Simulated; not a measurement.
Values are calculated unless marked as measured or tabulated.
Hg12+, configuration [Xe] 4f(5/2: 6, 7/2: 7) 5d(3/2: 1, 5/2: 0) (not the ground configuration).

Level of theory: Dirac Kohn-Sham, PBE, spin-unpolarised, spherical densities, finite nucleus; Fermi nuclear charge, rms radius 5.4648 fm (a radial shooting solver on a logarithmic mesh with Libxc functionals).

Energy parts (hartree):
part                       energy
total                 -19611.9085
kinetic                22618.4833
electron-nucleus      -48872.9507
Hartree                 7007.1129
exchange-correlation    -364.5540

Orbitals (lengths in bohr, moments of r in powers of bohr; r(90%) holds 90 % of the orbital's charge):
\begin{tabular}{lrrrrr}
orbital & occ. & eigenvalue (hartree) & <1/r> & r(90%) & small-component weight \\ \hline
1s1/2 & 2 & -3058.913 & 97.50 & 0.0304 & 9.25e-02 \\
2s1/2 & 2 & -549.0918 & 24.02 & 0.109 & 2.12e-02 \\
2p1/2 & 2 & -527.3451 & 23.98 & 0.0950 & 2.14e-02 \\
2p3/2 & 4 & -455.7790 & 19.41 & 0.107 & 1.89e-02 \\
3s1/2 & 2 & -137.0650 & 8.816 & 0.265 & 7.12e-03 \\
3p1/2 & 2 & -127.2375 & 8.731 & 0.257 & 7.07e-03 \\
3p3/2 & 4 & -111.3769 & 7.539 & 0.279 & 6.36e-03 \\
3d3/2 & 4 & -95.05600 & 7.437 & 0.252 & 6.25e-03 \\
3d5/2 & 6 & -91.65660 & 7.168 & 0.258 & 6.06e-03 \\
4s1/2 & 2 & -36.87861 & 3.749 & 0.570 & 2.44e-03 \\
4p1/2 & 2 & -32.65231 & 3.642 & 0.580 & 2.35e-03 \\
4p3/2 & 4 & -28.78248 & 3.231 & 0.627 & 2.08e-03 \\
4d3/2 & 4 & -21.85718 & 3.037 & 0.653 & 1.89e-03 \\
4d5/2 & 6 & -21.12941 & 2.943 & 0.668 & 1.82e-03 \\
5s1/2 & 2 & -12.26276 & 1.623 & 1.20 & 7.15e-04 \\
4f5/2 & 6 & -12.20043 & 2.612 & 0.734 & 1.47e-03 \\
4f7/2 & 7 & -12.03791 & 2.577 & 0.742 & 1.45e-03 \\
5p1/2 & 2 & -10.75267 & 1.526 & 1.27 & 6.49e-04 \\
5p3/2 & 4 & -9.91160 & 1.393 & 1.36 & 5.81e-04 \\
5d3/2 & 1 & -7.61601 & 1.217 & 1.55 & 4.64e-04 \\
5d5/2 & 0 & -7.47977 & 1.191 & 1.58 & 4.51e-04 \\
\end{tabular}

The highest occupied level is 5d3/2 at -207.24 eV. The density falls to 0.001 e/bohr^3 at r = 2.18 bohr.

The run behind this needed 0.12 s (wall time) on one thread (processor not recorded).
